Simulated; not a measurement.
WS2(OMe)2 (C2H6O2S2W), relaxed as a singlet with RKS PBE-D4/def2-SVP, starting from the GFN2-xTB geometry. Force threshold 0.02 eV/Å.

In the def2 sets W takes a core potential; there is no spin–orbit coupling. The relaxation made no stability test and no search for a lower SCF solution. No other spin state of charge 0 was run. Another isomer (singlet) lies 0.28 eV lower at PBE0-D4/def2-TZVP; other spin states weren't run for this one.

Start:

```
atom   x (Å)   y (Å)   z (Å)
  C1  -1.654   2.432   0.606
  C2   0.791  -2.816  -0.662
  O3  -0.852   1.324   0.328
  O4   0.447  -1.502  -0.340
  S5   1.866   0.438   1.801
  S6   1.747   1.166  -1.572
  W7   0.575   0.258   0.041
  H8  -1.391   2.827   1.598
  H9  -2.714   2.147   0.596
 H10  -1.476   3.206  -0.154
 H11   1.363  -2.817  -1.601
 H12  -0.112  -3.428  -0.785
 H13   1.410  -3.235   0.144
```

```json
{"step": "1", "energy (eV)": "-29740.7655", "largest force component (eV/Å)": "3.101", "SCF passes": "21"}
{"step": "2", "energy (eV)": "-29740.9663", "largest force component (eV/Å)": "0.316", "SCF passes": "27"}
{"step": "3", "energy (eV)": "-29741.0072", "largest force component (eV/Å)": "0.187", "SCF passes": "22"}
{"step": "4", "energy (eV)": "-29741.0209", "largest force component (eV/Å)": "0.089", "SCF passes": "22"}
{"step": "5", "energy (eV)": "-29741.0498", "largest force component (eV/Å)": "0.197", "SCF passes": "29"}
{"step": "6", "energy (eV)": "-29741.0506", "largest force component (eV/Å)": "0.206", "SCF passes": "23"}
{"step": "7", "energy (eV)": "-29741.0518", "largest force component (eV/Å)": "0.437", "SCF passes": "29"}
{"step": "8", "energy (eV)": "-29741.0648", "largest force component (eV/Å)": "0.016", "SCF passes": "23"}
```

Force components are those of the run's own axes.

End:

Cartesian coordinates in Å:
```
C -1.596 2.445 0.606
C 0.839 -2.784 -0.657
O -1.090 1.169 0.276
O 0.185 -1.580 -0.320
S 1.722 0.411 1.816
S 1.623 1.093 -1.598
W 0.509 0.228 0.038
H -1.218 2.767 1.600
H -2.704 2.389 0.638
H -1.292 3.191 -0.158
H 1.426 -2.659 -1.593
H 0.073 -3.573 -0.811
H 1.522 -3.096 0.162
```

By distances, no bond broke or formed. The bond that changes most is O3–W7, from 1.80 to 1.87 Å (atoms count from 1).

No frequencies were taken in this run, so the end may be a saddle point.

Hardware: 4 threads of Arm Neoverse V1 on a shared host. Wall time 17 s.
